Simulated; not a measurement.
System: H2S2, charge 0, singlet. H2S2 (SMILES SS).
B3LYP-D3(BJ)/def2-TZVP minimum from the program:
```
S
H 1 1.3476
S 1 2.0719 2 98.52
H 3 1.3476 1 98.52 2 -90.39
```
Charge 0, spin multiplicity 1.

Atomisation energy term by term, kcal/mol (programs: the program). Radicals and triplets start from unrestricted determinants; spin-orbit coupling is neglected. Correlated methods leave the cores frozen. Rows without X2C or -DK are non-relativistic. CBS(X,Y): correlation extrapolated as X^-3, Hartree-Fock from the larger set (Q,5: extrapolated as (X+1)exp(-9√X)). A bracket is a step between two methods taken in the basis named. '+ core + X2C': CCSD(T) terms for core correlation (cc-pwCVTZ, 1s frozen past Ne) and scalar relativity (cc-pVTZ-DK). Where a partner has so few electrons that a lower coupled-cluster level is exact, that level stands in.

```
term                                                basis  kcal/mol
-----------------------  --------------------------------  --------
Hartree-Fock                 CBS(cc-pV(Q+d)Z,cc-pV(5+d)Z)    155.40
CCSD correlation             CBS(cc-pV(Q+d)Z,cc-pV(5+d)Z)     80.96
(T)                          CBS(cc-pV(Q+d)Z,cc-pV(5+d)Z)      6.36
CCSDT(Q) - CCSD(T)                            cc-pV(T+d)Z      0.19
CCSDTQ - CCSDT(Q)                             cc-pV(D+d)Z     -0.02
core correlation                                cc-pwCVTZ      0.69
scalar relativity                         X2C, cc-pVTZ-DK     -0.63
minus zero-point energy  B3LYP-D3(BJ)/def2-TZVP, harmonic    -11.44
sum: D0                                                       231.5
```

The step beyond CCSD(T) by other levels: CCSDTQ in cc-pV(D+d)Z 0.41; CCSDT(Q) in cc-pV(D+d)Z 0.43 kcal/mol.
